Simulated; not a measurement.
Ionisation ladder of gallium, from Ga to Ga21+. Each ion is in the ground configuration listed by NIST, and IE = E(next ion) - E(this ion). Method: non-relativistic Kohn-Sham, TPSS, spin-polarised, spherical densities, point nucleus; open shells are filled with parallel spins first; meta-GGA in the generalised Kohn-Sham scheme; computed with a radial shooting solver on a logarithmic mesh with Libxc functionals.

species	configuration	IE, Delta-SCF (eV)	-e(HOMO) (eV)	HOMO	<r> HOMO (bohr)	IE, NIST (eV)	kind	error (eV)
Ga	[Ar] 3d10 4s2 4p1	5.837	2.876	4p up	3.33	5.999	exp.	-0.162
Ga+	[Ar] 3d10 4s2	20.147	15.996	4s	2.25	20.515	exp.	-0.368
Ga2+	[Ar] 3d10 4s1	30.711	26.143	4s up	2.10	30.726	exp.	-0.014
Ga3+	[Ar] 3d10	63.856	52.730	3d	0.783	63.24	exp.	+0.615
Ga4+	[Ar] 3d9	87.657	75.383	3d down	0.743	86.0	semi-emp.	+1.647
Ga5+	[Ar] 3d8	113.56	100.28	3d down	0.710	113	theory	+0.9
Ga6+	[Ar] 3d7	141.34	127.16	3d down	0.681	141	theory	+0.5
Ga7+	[Ar] 3d6	170.78	155.80	3d down	0.656	170	theory	+0.9
Ga8+	[Ar] 3d5	212.06	195.51	3d up	0.623	211	theory	+1.1
Ga9+	[Ar] 3d4	246.23	228.88	3d up	0.603	244	theory	+2.2
Ga10+	[Ar] 3d3	281.95	263.84	3d up	0.585	280	theory	+1.9
Ga11+	[Ar] 3d2	319.11	300.30	3d up	0.569	319	theory	+0.1
Ga12+	[Ar] 3d1	357.59	338.14	3d up	0.554	356	theory	+1.6
Ga13+	[Ar]	471.69	453.27	3p	0.579	471	semi-emp.	+0.5
Ga14+	[Ne] 3s2 3p5	508.64	490.15	3p down	0.571	508.8	semi-emp.	-0.2
Ga15+	[Ne] 3s2 3p4	545.34	527.10	3p down	0.563	548	semi-emp.	-3.0
Ga16+	[Ne] 3s2 3p3	596.21	576.43	3p up	0.553	600	semi-emp.	-3.6
Ga17+	[Ne] 3s2 3p2	635.85	616.03	3p up	0.546	640	semi-emp.	-4.2
Ga18+	[Ne] 3s2 3p1	675.11	655.61	3p up	0.539	677	semi-emp.	-1.9
Ga19+	[Ne] 3s2	755.80	738.63	3s	0.547	766	semi-emp.	-9.9
Ga20+	[Ne] 3s1	799.68	782.28	3s up	0.540	807.31	semi-emp.	-7.6
Ga21+	[Ne]	2009.6	1951.9	2p	0.188	2010	semi-emp.	-0.4

Reference values: NIST Atomic Spectra Database (exp. = measured, semi-emp. = semi-empirical, theory = theoretical value adopted there). Errors are taken from the NIST values before rounding. The ionisation energy per charge of the ion left behind rises most, in proportion, at Ga21+ ([Ne]), from 38.080 to 91.343 eV. Against the entries that are not theoretical the mean signed error is -0.4 % and the largest -2.7 %. Relativity is left out here; it binds the outer s electron of Ga20+ more strongly by about 5.8 eV or 0.72 % (one-electron estimate). Open shells are spherical and high-spin; term and fine-structure splittings are not resolved.

Time and hardware: 23 timed runs behind this needed 0.08 to 4.5 s of wall time each (median 0.12 s), on one thread (processor not recorded).
